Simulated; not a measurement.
Results of a calculation; reference values are marked as such.
All-electron atom: Sm III in [Xe] 4f6 (the NIST ground configuration). Level of theory: non-relativistic Kohn-Sham, PBEsol, spin-polarised, spherical densities, point nucleus; open shells are filled with parallel spins first (spin-orbit coupling, left out, can overturn this in heavy ions); relativity is left out, which matters for an element this heavy (a radial shooting solver on a logarithmic mesh with Libxc functionals).

Unscreened Slater integrals over Kohn-Sham orbitals (cm^-1). They are taken over the spin-up orbitals. Empty in this configuration: 5d.

integral    value
F0(4f,4f)  222940
F2(4f,4f)  103850
F4(4f,4f)   64740
F6(4f,4f)   46458
F0(4f,5p)  141490
F2(4f,5p)   48915
G2(4f,5p)   26149
G4(4f,5p)   20026
F0(4f,5s)  154730
G3(4f,5s)   28116
F0(4f,4d)  252830
F2(4f,4d)  119580
F4(4f,4d)   75953
G1(4f,4d)  140560
G3(4f,4d)   87901
G5(4f,4d)   62046
F0(4f,5d)  103710
F2(4f,5d)   26376
F4(4f,5d)   13070
G1(4f,5d)   13661
G3(4f,5d)   10624
G5(4f,5d)  7984.5
F0(5p,5p)  118270
F2(5p,5p)   63772
F0(5p,5s)  124780
G1(5p,5s)   85368
F0(5p,4d)  148710
F2(5p,4d)   40143
G1(5p,4d)   10814
G3(5p,4d)   10604
F0(5p,5d)   94293
F2(5p,5d)   45349
G1(5p,5d)   53393
G3(5p,5d)   32835
F0(5s,5s)  132740
F0(5s,4d)  164080
G2(5s,4d)   14925
F0(5s,5d)   97206
G2(5s,5d)   35766
F0(4d,4d)  294640
F2(4d,4d)  149950
F4(4d,4d)  100290
F0(4d,5d)  106670
F2(4d,5d)   19184
F4(4d,5d)  7706.9
G0(4d,5d)  3979.8
G2(4d,5d)  4740.9
G4(4d,5d)  3896.7
F0(5d,5d)   81194
F2(5d,5d)   42134
F4(5d,5d)   27712

Derived for the open shells (J is the average intra-shell exchange parameter used in DFT+U). 4f: F4/F2 = 0.623, F6/F2 = 0.447, J = (286 F2 + 195 F4 + 250 F6)/6435 = 8382 cm^-1.

Time and hardware: the run behind this needed 0.23 s of wall time on one thread of Arm Neoverse V2. The host was shared with other jobs.
